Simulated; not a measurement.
Excited configurations of the uranium ion U+: one electron is placed in a higher orbital outside [Rn] 5f4. The ground configuration is [Rn] 5f3 7s2. Method: Dirac Kohn-Sham, BLYP, spin-unpolarised, spherical densities, point nucleus; open shells fill j = l - 1/2 first; computed with a radial shooting solver on a logarithmic mesh with Libxc functionals. Excitation = E - E(ground); binding = E(ion) - E, where the ion is the core of charge +2; n* = 2/sqrt(2 binding) in atomic units, and the quantum defect is n - n*.

outer orbital  excitation (eV)  binding (eV)  quantum defect  eigenvalue (eV)
6d3/2                    2.499         9.734           3.635           -6.383
6f5/2                    8.842         3.390           1.993           -2.324
7s1/2                    0.786        11.447           4.820           -8.694
7p1/2                    3.859         8.374           4.451           -6.148
7d3/2                    7.785         4.447           3.502           -3.298

The Delta-SCF ionisation energy is 12.232 eV (NIST Atomic Spectra Database: 11.6 eV, measured). Self-interaction in the functional shifts the binding energies and quantum defects, so they are the method's values and not measured ones. Spin polarisation and multiplet splitting are left out, so open shells lie too high by an amount that depends on their filling.

Beside tabulated values, note that spin-unpolarised runs miss the spin-polarisation part of the exchange energy of open shells.

Run times: 7 timed runs behind this took 0.29 to 0.42 s of wall time each (median 0.31 s), on one thread (processor not recorded).
